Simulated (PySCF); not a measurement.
# Calculated NMR parameters of CC(=O)P1C=CC(C)C=C1

| Item | Value |
| --- | --- |
| Formula | C8H11OP |
| SMILES | CC(=O)P1C=CC(C)C=C1 |
| InChI | InChI=1S/C8H11OP/c1-7-3-5-10(6-4-7)8(2)9/h3-7H,1-2H3 |
| Point group of the computed structure | C1 |
| Carbon signals | 6 |
| Proton signals | 5 |

Mapped SMILES: `[CH3:1][C:2](=[O:3])[P:4]1[CH:5]=[CH:6][CH:7]([CH3:8])[CH:9]=[CH:10]1`. Hydrogens are named by the atom that carries them.

One averaged value for each set of equivalent atoms, single conformer, no solvent, non-relativistic Hamiltonian. GIAO PBE0/pcSseg-1 shieldings; GFN2-xTB geometry; PySCF 2.14.

Shifts are taken against calculated references (same method and geometry level): ¹H (31.72 ppm) and ¹³C (186.93 ppm) against TMS; ³¹P (318.38 ppm) against H3PO4; H2O for ¹⁷O (336.08 ppm).

```tsv
carbon	δC, type	δH (multiplicity)	HMBC from (2–3 bonds)	span of the C tensor (ppm)
C1	33.9, CH3	2.47 (m)	–	56
C2	223.9, C	–	H(C5)/H(C10), H(C1)	202
C5/C10	131.7, CH	6.88 (m)	H(C5)/H(C10), H(C6)/H(C9), H(C7)	210
C6/C9	142.9, CH	6.73 (m)	H(C5)/H(C10), H(C6)/H(C9), H(C7), H(C8)	230
C7	37.7, CH	3.12 (m)	H(C5)/H(C10), H(C6)/H(C9), H(C8)	28
C8	19.3, CH3	0.91 (d)	H(C6)/H(C9), H(C7)	33
```

Other nuclei:
```json
{"atoms": "P4", "nucleus": "³¹P", "environment": "phosphorus bonded to 3 C, in a 6-membered ring", "δ (ppm)": "-31.0", "σ (ppm)": "349.4"}
{"atoms": "O3", "nucleus": "¹⁷O", "environment": "carbonyl oxygen", "δ (ppm)": "722.9", "σ (ppm)": "-386.8"}
```

δC 223.9: carbonyl carbon. δC 142.9, 131.7: alkene CH; an sp2 carbon of a C=C bond. δC 37.7: allylic sp3 CH; a saturated carbon with 3 carbon neighbours and no heteroatom attached. δC 33.9: methyl carbon α to a carbonyl; the adjacent C=O deshields it moderately. δH 3.12: hydrogen on an allylic sp3 CH; allylic position.

Splittings by ³¹P in the carbon and heteronuclear signals aren't shown, as no couplings were computed. Shifts are as computed. Against solution values, carbons near 30 ppm lie about +3 ppm off and those near 130 ppm about +5 ppm. Of 1211 compounds with measured shifts, 218 miss one by over three times the rms of a fit or turn the order of signals round; such compounds aren't used in these exercises. Unscaled 17O shifts of doubly bonded oxygen tend to come out too high, by tens of ppm or more. Experimental scales use liquid or dissolved standards, which lie at an offset from isolated H2O (liquid H2O: subtract about 36 ppm) and H3PO4. Multiplicities follow the n + 1 count of equivalent neighbours, as no J values were calculated; m marks all less simple cases, F and P coupling included.

Run time: the PBE0/pcSseg-1 NMR shielding run behind this (21 atoms in its input) needed 2.8 min on one thread (processor not recorded).
